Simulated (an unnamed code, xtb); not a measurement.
## C2H4AlF3O: where a starting geometry ends

The starting geometry of this gas-phase singlet was built from a drawn formula by distance geometry and a force field; its bonds are those of `[CH3][Al]([F])[C](O)(F)F`.

```csv
atom,x (Å),y (Å),z (Å)
C,-2.0027,1.6462,1.5532
C,0.0975,2.4755,-1.0443
Al,-1.6713,2.6140,-0.1029
F,-2.9304,3.7376,-0.7704
F,1.0978,2.8392,-0.1781
F,0.1033,3.2601,-2.1622
O,0.2764,1.1060,-1.4167
H,-1.2862,1.9206,2.3466
H,-1.9292,0.5141,1.3397
H,-3.0365,1.8271,1.8817
H,1.1755,1.0979,-1.8244
```

Predict what it relaxes into with r2SCAN-D4/def2-SVP.

It keeps its bonds, and is `[CH3][Al]([F])[C](O)(F)F`.

The energy falls by 0.50 eV over 17 steps:

```tsv
step	E − E(last) (eV)
1	0.505
3	0.012
5	0.002
6	0.001
8	0.000
10	0.000
12	0.000
13	0.000
15	0.000
17	0.000
```

Final geometry (Å):

```yaml
atoms:
  - { symbol: C, position_ang: [-2.0329, 1.6769, 1.5687] }
  - { symbol: C, position_ang: [0.0756, 2.4568, -1.0290] }
  - { symbol: Al, position_ang: [-1.6975, 2.5798, -0.1046] }
  - { symbol: F, position_ang: [-2.8652, 3.4841, -0.8755] }
  - { symbol: F, position_ang: [1.1123, 2.6612, -0.1251] }
  - { symbol: F, position_ang: [0.3027, 3.3952, -2.0077] }
  - { symbol: O, position_ang: [0.1903, 1.2079, -1.5625] }
  - { symbol: H, position_ang: [-1.3616, 2.0540, 2.3595] }
  - { symbol: H, position_ang: [-1.8205, 0.5979, 1.4741] }
  - { symbol: H, position_ang: [-3.0697, 1.7904, 1.9217] }
  - { symbol: H, position_ang: [1.0605, 1.1342, -1.9974] }
```

From the same start GFN2-xTB ends elsewhere, differing in Al3–O7 (1.91 against 2.75 Å here).

The end wasn't checked by frequencies. Run with the unnamed code, 55 s on 2 threads of Arm Neoverse V2, on a shared host.
